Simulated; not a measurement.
`F[SiH2][O][ZnH]` + `BS` → `B[S][ZnH]` + `O[SiH2]F` at 600 K and 1 bar (ligand exchange at a Zn–O bond).

Program: an electronic-structure code. Geometries: PBE0-D4/def2-TZVP. ΔE: electronic, gas phase. CCSD(T)/CBS is the MP2 limit (def2-TZVPP, def2-QZVPP) plus CCSD(T) − MP2 in def2-TZVPP, frozen cores. This one scheme is used for every species. Scalar relativity is left out up to krypton. Each species was taken in one conformer, which may not be the lowest.

```tsv
species	CCSD(T)/CBS energy (Eh)	H − E (kJ/mol)	S (J/(mol·K))
`F[SiH2][O][ZnH]`	-2244.35972	131.6	413.5
`BS`	-424.38198	108.7	286.1
`B[S][ZnH]`	-2202.78318	117.6	366.2
`O[SiH2]F`	-465.96250	127.7	331.4
```

H − E and S are ideal-gas, rigid-rotor, harmonic terms from PBE0-D4/def2-TZVP, for one conformer and one mirror image of each species. 1 Eh = 2625.50 kJ/mol, R = 8.31446 J/(mol·K).

Question: By hand: ΔE, ΔH, ΔS and ΔG.

Answer: ΔE = (-2202.78318) + (-465.96250) − (-2244.35972) − (-424.38198) = -0.00398 Eh = -10.4 kJ/mol. Δ(H − E) = 117.6 + 127.7 − 131.6 − 108.7 = 5.0, so ΔH = -5.4 kJ/mol. ΔS = 366.2 + 331.4 − 413.5 − 286.1 = -2.0 J/(mol·K). ΔG = -5.4 − 600 × (-2.0)/1000 = -4.2 kJ/mol.

Question: By hand: the equilibrium constant, and the temperature at which ΔG would vanish if ΔH and ΔS stayed fixed.

Answer: log₁₀ K = −ΔG/(RT ln 10) = 0.4. ΔG = 0 at ΔH/ΔS = 2700 K, far beyond where these terms or the molecules hold.

The number of gas molecules stays the same, so ΔS is small and ΔH decides. The sign of ΔG lies within the doubt. A doubt of 5 kJ/mol in ΔE shifts log₁₀ K by 0.4 here. Other conformers and mirror images would add mixing entropy, several J/(mol·K) or more a flexible species. Modes under 60 cm⁻¹, often nearly free rotors, make the harmonic entropy too high. These are equilibria of isolated gas molecules and say nothing of rates. Largest T1 diagnostic: 0.017 (customary marks: 0.02 for closed shells, 0.045 for open ones).

Wall-clock times of runs on species here (5 to 7 atoms): PBE0-D4/def2-TZVPP single point (4 runs), 0.55 to 2.9 s each; MP2/def2-QZVPP single point, 7.5 s; CCSD(T)/def2-TZVPP single point (2 runs), 1.5 to 16 s each; CCSD(T)/def2-QZVPP single point, 12 s; PBE0-D4/def2-TZVP relaxation (4 runs), 4.1 to 41 s each; PBE0-D4/def2-TZVP vibrational analysis (4 runs), 8 to 86 s each. They ran on 2 threads of AMD EPYC 7R13 or AMD EPYC 9B14 (where recorded). Some hosts were shared with other jobs. The program was a development build.
